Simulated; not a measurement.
Nudged elastic band run: LiBe₁₆

Input:

```yaml
crystal:
  lattice:
    - [-2.29, -3.966396, 0.0]
    - [3.435, -1.983198, 0.0]
    - [0.0, 0.0, 7.17686]
  atoms:
    - { symbol: Be, position: [0.75816985, 0.48865024, -0.00215929] }
    - { symbol: Be, position: [0.49192501, 0.29050298, 0.24301828] }
    - { symbol: Be, position: [0.75818125, 0.48865764, 0.48814409] }
    - { symbol: Be, position: [0.52273144, 0.49715908, 0.74302832] }
    - { symbol: Be, position: [0.48331136, -0.07191814, -0.00365108] }
    - { symbol: Be, position: [0.23358111, 0.78442857, 0.24298359] }
    - { symbol: Be, position: [0.48328483, -0.07179769, 0.48969328] }
    - { symbol: Be, position: [0.31062784, 1.11015914, 0.74300856] }
    - { symbol: Be, position: [0.24463741, 0.42853094, -0.00320504] }
    - { symbol: Be, position: [-0.01032202, 0.29808829, 0.24300525] }
    - { symbol: Be, position: [0.24470031, 0.42849881, 0.48916439] }
    - { symbol: Be, position: [-0.07432857, 0.29179197, 0.74300582] }
    - { symbol: Be, position: [-0.01186329, -0.0165999, -0.00219933] }
    - { symbol: Be, position: [0.73763113, 0.80509997, 0.24302078] }
    - { symbol: Be, position: [-0.01186422, -0.01660368, 0.4882101] }
    - { symbol: Be, position: [0.71817843, 0.89070412, 0.7430681] }
    - { symbol: Li, position: [0.123473, 0.70187647, 0.74294409] }
basis:
  ecutwfc: 420.0
kpoints:
  mp_grid: { grid: [4, 4, 3] }
hamiltonian:
  xc: pbesol
scf:
  occupations: { method: gaussian, width: 0.15 }
  lower_state_search: "off"
neb:
  images: 5
  f_tol: 0.05
  initial_path: idpp
  max_iterations: 37
  optimiser: fire
  final_atoms:
    - { symbol: Be, position: [0.75912114, 0.48986637, 0.00212551] }
    - { symbol: Be, position: [0.52346235, 0.49459128, 0.25695296] }
    - { symbol: Be, position: [0.75907563, 0.48968305, 0.51189401] }
    - { symbol: Be, position: [0.49294961, 0.29271195, 0.75701583] }
    - { symbol: Be, position: [0.48423768, -0.07026762, 0.00368513] }
    - { symbol: Be, position: [0.30985264, 1.10936563, 0.25712603] }
    - { symbol: Be, position: [0.4843495, -0.07031477, 0.51046292] }
    - { symbol: Be, position: [0.23423601, 0.78525139, 0.75708574] }
    - { symbol: Be, position: [0.24535321, 0.42910362, 0.0031797] }
    - { symbol: Be, position: [-0.07448254, 0.29085183, 0.25692069] }
    - { symbol: Be, position: [0.24548006, 0.42911557, 0.51078683] }
    - { symbol: Be, position: [-0.00946295, 0.29827585, 0.7570154] }
    - { symbol: Be, position: [-0.01112431, -0.01658827, 0.00248839] }
    - { symbol: Be, position: [0.71828108, 0.88923776, 0.25700013] }
    - { symbol: Be, position: [-0.01090931, -0.01665499, 0.5116041] }
    - { symbol: Be, position: [0.738471, 0.8062174, 0.75699352] }
    - { symbol: Li, position: [0.12387125, 0.70025334, 0.25699959] }
  order_check: true
```

Launched with:

```bash
$ dft run input.yaml --threads 1 --pin off --max-ram 3072MiB --backend cpu --events-out ev --progress --plain --runs-dir out
```

Output, in part (warnings, iteration lines):

```
NEB end point (image 0): max|allowed force component| = 1.603e-2 eV/Å (the criterion of neb.relax_end_points is 1.000e-2)
NEB end point (image 6): max|allowed force component| = 1.491e-2 eV/Å (the criterion of neb.relax_end_points is 1.000e-2)
NEB iter   1: max|band force component| = 4.282e0 eV/Å  barrier→ = 2.5011 eV  barrier← = 2.5008 eV  Δτ_max = 0.0659 Å  (42 SCF iters)
NEB iter   2: max|band force component| = 2.754e0 eV/Å  barrier→ = 1.8848 eV  barrier← = 1.8846 eV  Δτ_max = 0.1083 Å  (26 SCF iters)
NEB iter   3: max|band force component| = 1.125e0 eV/Å  barrier→ = 1.3599 eV  barrier← = 1.3597 eV  Δτ_max = 0.1134 Å  (28 SCF iters)
NEB iter   4: max|band force component| = 1.262e0 eV/Å  barrier→ = 1.0748 eV  barrier← = 1.0746 eV  Δτ_max = 0.0840 Å  (28 SCF iters)
NEB iter   5: max|band force component| = 1.570e0 eV/Å  barrier→ = 1.0471 eV  barrier← = 1.0469 eV  Δτ_max = 0.0057 Å  (28 SCF iters)
NEB iter   6: max|band force component| = 1.470e0 eV/Å  barrier→ = 1.0226 eV  barrier← = 1.0224 eV  Δτ_max = 0.0110 Å  (23 SCF iters)
NEB iter   7: max|band force component| = 1.281e0 eV/Å  barrier→ = 0.9793 eV  barrier← = 0.9791 eV  Δτ_max = 0.0156 Å  (25 SCF iters)
NEB iter   8: max|band force component| = 1.022e0 eV/Å  barrier→ = 0.9269 eV  barrier← = 0.9266 eV  Δτ_max = 0.0192 Å  (25 SCF iters)
[... lines left out ...]
NEB iter  34: max|band force component| = 1.246e-1 eV/Å  barrier→ = 0.6591 eV  barrier← = 0.6589 eV  CI = image 4  Δτ_max = 0.0247 Å  (25 SCF iters)
NEB iter  37: max|band force component| = 9.676e-2 eV/Å  barrier→ = 0.6296 eV  barrier← = 0.6294 eV  CI = image 4  Δτ_max = 0.0077 Å  (20 SCF iters)
Error: NEB band did not converge after 37 iterations: max|band force component| = 9.68e-2 eV/Å (threshold 5.0e-2); raise `neb.max_iterations` in a new run, which can start from the last band evaluated (`neb.initial_path`, with `crystal.atoms` and `neb.final_atoms` set to its first and last images), …
```

The run ended unconverged. The band didn't meet its force threshold, so its energies are provisional: the largest band force was still 0.10 eV/Å, and over the last iterations the top moved between 0.63 and 0.65 eV. Limits of this set-up: coarse k mesh.

Final band (atoms are numbered from 1 in the order of the input):

```
image  path coordinate (Å)  energy (eV)  Be4–Li17 (Å)  Be8–Li17 (Å)  Be12–Li17 (Å)
    0                 0.00         0.00          2.00          1.83           1.86
    1                 1.12         0.56          2.10          1.89           1.91
    2                 2.23         0.28          2.36          2.05           2.10
    3                 3.31         0.17          3.05          2.25           2.45
    4                 4.37         0.63          3.64          2.54           3.14
    5                 5.13         0.29          3.99          3.15           3.63
    6                 5.88         0.00          4.28          3.64           3.97
```

The run took 21 min on 1 thread of Arm Neoverse V2, on a shared host, peak memory 0.58 GiB.
